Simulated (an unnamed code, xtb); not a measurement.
One start relaxed at several levels (xtb for GFN2-xTB, else the unnamed code in def2-TZVP; correlated levels with the program's default frozen cores; the unnamed code runs restricted): SiH2(SiH3)2, start shape: tetrahedral.

```xyz
11

Si     0.1273     0.9208    -0.1441
H      0.5672     1.8532     0.8374
H     -0.0902     1.5973    -1.3776
Si    -1.7721    -0.0240     0.5287
H     -2.5883    -0.3873    -0.6513
H     -1.4676    -1.2426     1.3113
H     -2.5254     0.9290     1.3743
Si     1.6789    -0.6501    -0.4232
H      1.6288    -1.1524    -1.8145
H      3.0166    -0.0765    -0.1543
H      1.4248    -1.7674     0.5135
```
Charge 0, spin multiplicity 1.

MP2 started from a stationary point reached with PBE/def2-TZVP. Bonds are judged by distance (1.2 times the sum of covalent radii, 1.32 for bridging hydrogen, 1.5 where pieces are held stiffly; atoms across a flat four-ring of two O, N, S or halogen bridges, and doubly bridged s-block atoms, are not joined).

```csv
level,first stationary point,lowering from it (kcal/mol),final structure,point group,Si–Si bonds (Å),Si–H bonds (Å),lowest mode (cm⁻¹),"rough cost (core-s, shared machine)"
GFN2-xTB,minimum,0.0,"same bonds, tetrahedral",Cs,2.315,1.465 to 1.474,30,-
PBE,minimum,0.0,"same bonds, tetrahedral",C2v,2.349,1.497 to 1.500,84,200
PBE0,minimum,0.0,"same bonds, tetrahedral",C2v,2.341,1.488 to 1.491,84,300
MP2,minimum,0.0,"same bonds, tetrahedral",C2v,(withheld),(withheld),88,400 (from a pre-relaxed start)
```

### Question
Estimate the withheld MP2 entries.

### Answer

- MP2, Si–Si bonds (Å): 2.347
- MP2, Si–H bonds (Å): 1.480 to 1.483
